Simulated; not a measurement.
P III, 13 electrons, occupied as [Ne] 3s2 3p1 (the NIST ground configuration).

Method: scalar-relativistic Kohn-Sham, BLYP, spin-polarised, spherical densities, finite nucleus; open shells are filled with parallel spins first; Fermi nuclear charge, rms radius 3.1889 fm; computed with a radial shooting solver on a logarithmic mesh with Libxc functionals.

Energy parts (Ry):
| part | energy |
|---|---|
| total | -682.07351 |
| kinetic | 684.32953 |
| electron-nucleus | -1605.05482 |
| Hartree | 283.83195 |
| exchange-correlation | -45.18017 |

Orbitals (lengths in bohr, moments of r in powers of bohr; <r^-3> diverges for s and p1/2):
orbital,occ.,eigenvalue (Ry),<r^-3>,<r>,<r^2>
1s up,1,-155.0642,-,0.1036,0.01445
1s down,1,-155.0533,-,0.1036,0.01444
2s up,1,-14.50534,-,0.5196,0.3220
2s down,1,-14.49434,-,0.5196,0.3218
2p up,3,-10.88936,63.80,0.4844,0.2946
2p down,3,-10.87429,63.76,0.4843,0.2944
3s up,1,-2.52754,-,1.738,3.465
3s down,1,-2.43388,-,1.743,3.497
3p up,1,-1.81427,5.630,1.963,4.477

The highest occupied level is 3p up at -24.684 eV. For comparison, the ionisation energy in NIST's Atomic Spectra Database is 30.203 eV (measured). In exact Kohn-Sham theory the highest level is minus the ionisation energy, but local and semilocal functionals leave it too shallow, through self-interaction and a potential that decays too fast; potentials with the right tail come closer. Summed over all electrons, <r^2> = 13.88 bohr^2, which gives a Langevin (diamagnetic) susceptibility term of -11 x 10^-6 cm^3/mol. The spin density at the nucleus is -0.11857 e/bohr^3 (1s -0.09901, 2s 0.05021, 3s -0.06977).

Empty levels of this run are not shown, since the potential may be unsettled where no density lies.

Cost: the calculation behind this took 0.16 s on one thread (processor not recorded).
